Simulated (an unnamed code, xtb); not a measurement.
# CHClFSi−: which of two isomers lies lower

Structure X is `F/[Si-]=C\Cl`, a singlet and structure Y is `F/[Si-]=C/Cl`, a singlet. Both are isolated ions in the gas phase, relaxed with B3LYP-D3(BJ)/def2-SVPD.

Energies in hartree; the thermal terms are from B3LYP-D3(BJ)/def2-SVPD harmonic frequencies (ideal gas, rigid rotor, one conformer each, 298.15 K, 1 atm) and include the zero-point energy:

```
                               X           Y
E, CCSD(T)/def2-SVPD  −886.645240  −886.643770
    E, MP2/def2-SVPD  −886.593172  −886.591364
  E, MP2/def2-TZVPPD  −887.154036  −887.151702
   zero-point energy     0.017649     0.017379
        H(298 K) − E     0.023526     0.023375
        G(298 K) − E    −0.011379    −0.011553
```

Question: Correct the CCSD(T) difference for the basis set by the MP2 change, then work out ΔE, ΔE₀, ΔH and ΔG for X → Y in kJ/mol (1 Eh = 2625.50 kJ/mol) and the equilibrium ratio [Y]/[X].

Answer: 1. Differences Y − X: CCSD(T) +0.001470, MP2 in the small set +0.001808, MP2 in the large set +0.002334 Eh.
2. ΔE = +0.001470 + (+0.002334 − (+0.001808)) = +0.001996 Eh = +5.24 kJ/mol.
3. ΔE₀ = ΔE + ΔZPE = +0.001996 + (−0.000270) Eh = +4.53 kJ/mol.
4. ΔH = ΔE + (−0.000151) Eh = +4.84 kJ/mol.
5. ΔG = ΔE + (−0.000174) Eh = +4.78 kJ/mol, so ΔS = (ΔH − ΔG)/T = +0.2 J/(mol K).
6. kT = 0.9442 mEh, so K = [Y]/[X] = exp(−ΔG/kT) = exp(−1.93) ≈ 0.15.

The sums favour X, but ΔE leans on the basis-set step (CCSD(T) alone has the other sign or is under 1 kcal/mol), so the order isn't settled. An error of 4 kJ/mol in ΔG would change K by a factor of 5. GFN2-xTB gave ΔE the other sign. Mirror images and further conformers aren't counted.

As drawn, both hold the same kinds of bond in the same numbers.

Other levels gave ΔE = −10.6 (GFN2-xTB); +8.0 (HF/STO-3G, GFN2-xTB geometries); +7.0 (r2SCAN-D4/def2-SVPD, GFN2-xTB geometries); +4.4 (B3LYP-D3(BJ)/def2-SVPD); +2.9 (HF/def2-SVPD); +4.7 (MP2/def2-SVPD); +3.9 (CCSD(T)/def2-SVPD) kJ/mol. The correlated steps freeze 12 core orbitals. Programs: unnamed code, xtb 6.7.1.

Wall-clock times with 5 atoms in the input: unnamed code (12 runs), 0.61 s to 2.8 min each. They ran on one thread of Intel Xeon at 2.5 GHz (Skylake/Cascade Lake). Each time covers all that its run computed. The hosts were shared, and the unnamed code was a development build.
